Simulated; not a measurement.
Reactions of `FC1N=C[SiH2]O1`.

Computed with an electronic-structure code on PBE0-D4/def2-TZVP structures; ΔE is electronic, products minus reactants. CCSD(T)/CBS is the MP2 limit (def2-TZVPP, def2-QZVPP) plus CCSD(T) − MP2 in def2-TZVPP, frozen cores. This one scheme is used for every species, atoms too. No spin–orbit coupling; open shells (•) take unrestricted orbitals. Spin–orbit coupling would lower the free atoms: a little for C, F, O, Si. One conformer a species, not always the lowest.

(1) Order these by ΔE at CCSD(T)/CBS, lowest first. (An estimate is asked.)
A. `FC1N=C[SiH2]O1` → 2 C• + F• + 4 H• + N• + O• + Si•
B. `FC1N=C[SiH2]O1` → `N#COC(F)[SiH3]`
C. `FC1N=C[SiH2]O1` + H₂ → `C1=NCO[SiH2]1` + H–F
D. `FC1N=C[SiH2]O1` → `C[SiH](F)N=C=O`
E. `FC1N=C[SiH2]O1` → `FC1([SiH3])N=CO1`

Largest T1 diagnostic: 0.015, for `FC1([SiH3])N=CO1`.

Results:

(1) D (-3.25 eV), C (-0.72 eV), B (+2.24 eV), E (+2.37 eV), A (+41.58 eV).

Wall times of runs on species here: CCSD(T)/def2-TZVPP single point (7 runs), 0.1 s to 4 min each. They ran on 2 to 4 threads of various AMD EPYC, Arm Neoverse and Intel Xeon processors (where recorded). Some shared hosts; development build.
